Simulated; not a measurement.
Neutral niobium, configuration [Kr] 4d4 5s1 (the NIST ground configuration). Method: Dirac Kohn-Sham, Wu-Cohen GGA, spin-unpolarised, spherical densities, point nucleus; open shells are shared between the two j in proportion to 2j + 1; computed with a radial shooting solver on a logarithmic mesh with Libxc functionals.

Normalised radial functions P(r) = r R(r) (large component), r in bohr:

r	4p3/2	5s1/2	4d5/2
0.00141	0.0006	0.0127	0.0000
0.001895	0.0011	0.0164	0.0000
0.002528	0.0019	0.0210	0.0000
0.003399	0.0034	0.0269	0.0000
0.004533	0.0058	0.0336	0.0000
0.006094	0.0101	0.0416	0.0001
0.008194	0.0173	0.0500	0.0002
0.01093	0.0289	0.0577	0.0004
0.01469	0.0481	0.0632	0.0010
0.0196	0.0768	0.0633	0.0022
0.02635	0.1198	0.0543	0.0048
0.03514	0.1759	0.0326	0.0102
0.04725	0.2436	-0.0047	0.0212
0.06301	0.3035	-0.0510	0.0413
0.08472	0.3257	-0.0939	0.0770
0.113	0.2642	-0.1055	0.1307
0.1519	0.0800	-0.0609	0.2034
0.2026	-0.1946	0.0365	0.2748
0.2724	-0.4516	0.1394	0.3120
0.3663	-0.4885	0.1548	0.2635
0.4885	-0.1941	0.0358	0.1036
0.6568	0.3514	-0.1601	-0.1580
0.876	0.8298	-0.2665	-0.4344
1.178	0.9834	-0.1608	-0.6381
1.571	0.7754	0.1205	-0.6915
2.112	0.4228	0.4217	-0.6117
2.817	0.1629	0.5739	-0.4657
3.787	0.0397	0.5351	-0.3039
5.051	0.0058	0.3596	-0.1660
6.791	0.0004	0.1721	-0.0715
9.058	0.0000	0.0581	-0.0239
12.18	0.0000	0.0115	-0.0052

4p3/2: eigenvalue -33.812 eV, 2 radial nodes at r = 0.166, 0.547 bohr, <r> = 1.31 bohr, 90 % of the charge inside 1.96 bohr. 5s1/2: eigenvalue -4.015 eV, 4 radial nodes at r = 0.0458, 0.184, 0.517, 1.41 bohr, <r> = 3.68 bohr, 90 % of the charge inside 5.52 bohr. 4d5/2: eigenvalue -2.987 eV, 1 radial node at r = 0.555 bohr, <r> = 2.23 bohr, 90 % of the charge inside 3.75 bohr.

Timing: the run behind this took 0.13 s on one thread (processor not recorded).
